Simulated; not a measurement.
Input (FCI/STO-3G):

Input:
```yaml
crystal:
  periodic: [false, false, false]
  atoms:
    - {symbol: Mn, position_ang: [-0.00000000, -0.00000000, -0.06738732]}
    - {symbol: H, position_ang: [0.00000000, 0.00000000, 1.68468303]}
basis:
  gaussian:
    orbitals: STO-3G
magnetization: {spin_polarized: true, initial_magnetization: 6}
correlation: {method: fci, electrons: outside_noble_gas}
```

Output:

```
Functional definition: HF
integrals: 0.00 GiB planned
361 factors; integrals over basis functions are off by at most 3.7e-8 eV
mean field: 0.05 GiB planned
mean field evaluation 1: about -30970.5159 eV, gradient 5.5e0 eV
mean field evaluation 2: about -30970.5715 eV, gradient 5.6e0 eV
mean field evaluation 4: about -30971.4290 eV, gradient 1.5e0 eV
mean field evaluation 8: about -30971.5591 eV, gradient 1.1e-1 eV
mean field evaluation 16: about -30969.9295 eV, gradient 1.2e1 eV
mean field evaluation 32: about -30970.7575 eV, gradient 1.4e-2 eV
mean field evaluation 64: about -30971.5898 eV, gradient 8.5e-2 eV
mean field evaluation 96: about -30970.4223 eV, gradient 9.2e-3 eV
mean field evaluation 128: about -30970.1181 eV, gradient 1.6e-1 eV
mean field -30971.56041375 eV, -1138.1838519276 hartree, gradient 5.6e-6 eV, S^2 12.005075; 13 other end points of the search recorded, 0 dependent functions left out
determinant -30971.56041375 eV, -1138.1838519276 hartree, with singles and doubles -30972.23269605 eV, -1138.2085578466 hartree
determinant -30970.75752124 eV, -1138.1543461720 hartree, with singles and doubles -30971.39742512 eV, -1138.1778622061 hartree
determinant -30970.39309256 eV, -1138.1409536653 hartree, with singles and doubles -30971.03547000 eV, -1138.1645606008 hartree
9 core orbitals not correlated
reference -30971.49558494 eV, -1138.1814695127 hartree; 7, 1 occupied and 3, 9 virtual orbitals, 361 factors
configuration interaction: 0.01 GiB planned
state -30972.20037940 eV, -1138.2073702316 hartree
Total energy: -30972.20037940 eV, -1138.2073702316 hartree
```

The spin state was set by rule; other spins were not relaxed.
